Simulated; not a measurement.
Energy profile

The step: CH₆Cl₂Si₂ ([CH3][Si]([SiH3])([Cl])[Cl]) + HF → CH₃Cl₂FSi ([CH3][Si]([F])([Cl])[Cl]) + SiH₄; bonds formed: Si1–F7, Si2–H6; bonds broken: Si1–Si2, H6–F7 (atoms numbered as in the saddle structure below).

```
13
angstrom
Si -0.6690 0.2884 -0.1442
Si 0.6760 -1.7828 0.7486
Cl -0.8799 -1.0758 -1.7549
Cl -2.5939 0.3664 0.5314
C 0.0228 1.7532 -1.0315
H 0.3028 -0.1134 1.2727
F -0.0144 1.0111 1.5392
H 1.3690 -1.8326 2.0712
H -0.4115 -2.7815 0.7292
H 1.6777 -1.9485 -0.3257
H 1.0862 1.5885 -1.2279
H -0.4835 1.8781 -1.9897
H -0.0824 2.6489 -0.4182
```

Electronic energies by CCSD(T) at an estimated basis limit (MP2 extrapolated from triple and quadruple zeta, plus CCSD(T) − MP2 in triple zeta), on PBE0-D4/def2-TZVP structures; CH₇Cl₂FSi₂, singlet; no counterpoise correction. Program: an electronic-structure code. Basis: def2-TZVPP and def2-QZVPP. Cores are frozen in the correlated methods. Extrapolation: Hartree–Fock as exp(−7.88 √X), correlation as X^−2.97.

(1) Give the profile in eV, counted from the separated reactants. (Judge from chemistry; the value comes from the calculation.)

T1 diagnostic: at most 0.013.

Answers

(1) Computed:
```csv
point,eV
"separated: CH₆Cl₂Si₂ (linked as [CH3][Si]([SiH3])([Cl])[Cl]; Si1, Si2, Cl3, Cl4, C5, H8, H9, H10, H11, H12, H13; singlet) + HF (H6, F7; singlet)",0.000
start structure,-0.085
saddle,1.668
end structure,-1.564
```

For scale, one of the runs: CCSD(T)/def2-TZVPP, 328 basis functions, launched by `dft run in.yaml --threads 4 --pin off --events-out ev --progress --plain --max-ram 66560MiB --backend cuda --devices 0, --max-vram 37GiB`. The run took 9.5 s on 4 CPU threads of an AMD EPYC 7R13 and a share of one NVIDIA H100 (shared host), with 0.84 GiB of host memory at its peak.
